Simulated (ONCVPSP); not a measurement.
Plane-wave convergence, ONCV potential for calcium (Ca)

Ca (Z = 20), optimised norm-conserving Vanderbilt (ONCV), made with ONCVPSP 4.0.1 (PBE, non-relativistic). Core [Ne], reference 3s2 3p6 4s1 4p1. Waves: 3s+4s: rc 2.00 bohr, ncon 3, nbas 7, qcut 5.3 1/bohr, 2 projectors; 3p+4p: rc 1.95 bohr, ncon 4, nbas 9, qcut 8.6 1/bohr, 3 projectors, debl 1.1 Ha; d scattering state at 0.09 Ha: rc 1.60 bohr, ncon 5, nbas 10, qcut 6.8 1/bohr, 2 projectors, debl 3.9 Ha. Local part: polynomial inside 1.25 bohr (lpopt 2, dvloc0 0 Ha). Core correction: Teter function, fcfact 4.75, rcfact 1.05.

In the d channel the program set the typed energies aside and used 0.050, 3.950 Ha.

Problem. For each optimised wave give the share of its norm inside rc, the residual kinetic energy above qcut (Ha) and the cutoffs (Ha) for errors of 10, 1, 0.1 and 0.01 mHa per electron.

Solution.

```csv
wave,norm inside rc,residual KE,10 mHa,1 mHa,0.1 mHa,0.01 mHa
3s,0.956,3.9e-06,4.0,5.4,9.9,12.9
4s,0.055,4.1e-06,3.0,4.6,9.8,12.9
3p,0.901,1.1e-09,11.5,15.9,20.4,24.5
4p,0.025,3.0e-09,6.4,10.9,15.3,19.6
p projector 3,0.113,2.3e-08,10.1,14.3,18.4,22.6
d projector 1,0.060,4.9e-04,14.8,21.2,65.7,142.2
d projector 2,0.109,3.3e-02,27.9,122.6,178.5,194.0
```

The occupied waves need 16 Ha and 20 Ha for 1 and 0.1 mHa. The cutoffs count occupied waves only; projector 2 of the d channel, the hardest unoccupied one, needs 123 Ha at the loose tolerance. 1 of 4 tests not solved or not reliable.

Cost: the ONCVPSP run behind this took 4.2 s on one thread (processor not recorded).
